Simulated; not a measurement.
A set of 12 reactions (redistribution), with CCSD(T)/CBS values in kJ/mol:

```csv
reaction,ΔE
`O=C[SiH](O)S` + `O[SiH2][SiH2]O[SiH3]` → `O[SiH2][SiH](O)S` + `O=C[SiH2]O[SiH3]`,-5.4
`F[SiH2][AlH][GeH3]` + `O[SiH]([SiH3])N[SiH3]` → `F[SiH2][AlH][NH][SiH3]` + `O[SiH]([SiH3])[GeH3]`,-19.8
`C=[CH][GeH2][OH]` + `[SiH3][Se][GeH3]` → `[OH][GeH2][SiH3]` + `C=C[Se][GeH3]`,89.2
`[NH2][GeH2][CH2]F` + `O[Si](F)(Cl)Br` → `F[CH2][GeH2][Br]` + `N[Si](O)(F)Cl`,-68.2
`[SiH3][S][GeH3]` + `BSCS` → `SC[S][GeH3]` + `BS[SiH3]`,20.6
`COBO` + `[OH][Mo]([Cl])([Cl])([Cl])([Cl])[Cl]` → `COBCl` + `[OH][Mo]([OH])([Cl])([Cl])([Cl])[Cl]`,36.4
`[CH3][Al]([Cl])[Br]` + `B/C(C)=C/F` → `[F][Al]([Cl])[Br]` + `B/C(C)=C/C`,-192.4
`[SiH3][CH]1[CH2][GaH]1` + `C[SiH](O)S` → `O[SiH]([SiH3])S` + `C[CH]1[CH2][GaH]1`,118.9
`CC(C)[O][GaH][OH]` + `C=NC[SiH3]` → `C=N[CH2][GaH][OH]` + `CC(C)O[SiH3]`,-25.6
`[Cl][Ge]([Cl])([Cl])[Br]` + `[CH3][GeH2][SH]` → `[SH][Ge]([Cl])([Cl])[Cl]` + `[CH3][GeH2][Br]`,-17.1
`O[SiH2][SiH]1CO1` + `O[SiH2]C[TeH]` → `[TeH][SiH]1CO1` + `O[SiH2]C[SiH2]O`,-119.3
`O[BH][SnH2][F]` + `[CH3][AlH][I]` → `[F][SnH2][I]` + `[CH3][AlH][BH]O`,105.1
```

Computed with an electronic-structure code on PBE0-D4/def2-TZVP structures; ΔE is electronic, products minus reactants. CBS: MP2 limit from def2 TZ/QZ plus the TZ coupled-cluster correction, frozen cores. Double bonds are as drawn, so ΔE can hold a change between cis and trans. DFT in def2-TZVPP. B3LYP here is the variant with VWN-RPA as its local correlation; programs differ in this. def2 core potentials past Kr. For Br, Ga, Ge, I, Mo, Se, Sn, Te outer-core shells are correlated without core-valence functions, which leaves a few kJ/mol of doubt a bond. Scalar relativity is left out up to krypton. One conformer a species, not always the lowest.

Problem. Give the mean, mean absolute and largest difference (level minus CCSD(T)/CBS, kJ/mol) for: PBE-D4, PBE0-D4, B3LYP-D4, ωB97X-V, ωB97M-V, B2PLYP, PBE, B3LYP, HF/def2-TZVPP, SCS-MP2/def2-TZVPP, CCSD/def2-TZVPP, MP2/def2-QZVPP, HF/CBS(def2), MP2/CBS(def2). (Estimate.)

Solution. Computed: 
```csv
level,mean,mean absolute,largest
PBE-D4,3.3,6.8,26.4
PBE0-D4,1.1,4.7,19.3
B3LYP-D4,1.5,4.9,14.8
ωB97X-V,-2.5,5.4,-23.2
ωB97M-V,0.6,3.9,14.7
B2PLYP,0.6,3.3,8.4
PBE,2.8,6.7,28.6
B3LYP,0.5,5.1,15.6
HF/def2-TZVPP,-4.7,7.5,-17.8
SCS-MP2/def2-TZVPP,-1.0,3.4,-14.4
CCSD/def2-TZVPP,-1.6,3.3,-14.4
MP2/def2-QZVPP,-0.1,4.9,14.8
HF/CBS(def2),-5.0,7.2,-17.8
MP2/CBS(def2),-0.1,4.9,15.1
```

The largest T1 diagnostic in the set is 0.028, for `[OH][Mo]([Cl])([Cl])([Cl])([Cl])[Cl]` (customary mark 0.02).

CCSD(T)/CBS is a level of theory with its own doubt, and the functionals carry their triple-zeta basis error, so these figures describe this set and don't rank the functionals.

Wall times of runs on species here (4 to 15 atoms): PBE-D4/def2-TZVPP single point (48 runs), 1.5 to 13 s each on 2 to 4 threads, plus one NVIDIA H100 GPU for 5 of the runs; B3LYP-D4/def2-TZVPP single point (48 runs), 2.6 to 13 s each on 2 to 4 threads, plus one NVIDIA H100 GPU for 5 of the runs; B97M-V/def2-TZVPP single point (30 runs), 3.8 to 17 s each on 2 to 4 threads, plus one NVIDIA H100 GPU for 2 of the runs; CCSD(T)/def2-QZVPP single point, 18 s on one NVIDIA H100 GPU, with 2 threads; PBE0-D4/def2-TZVP relaxation (48 runs), 11 s to 4.4 min each on 2 to 4 threads, plus one NVIDIA H100 GPU for 5 of the runs; CCSD(T)/def2-TZVPP single point (48 runs), 5.5 s to 17 min each on 2 to 4 threads, plus one NVIDIA H100 GPU for 6 of the runs. They ran on various AMD EPYC, Arm Neoverse and Intel Xeon processors (where recorded). Some hosts and some GPUs were shared, and the program was a development build.
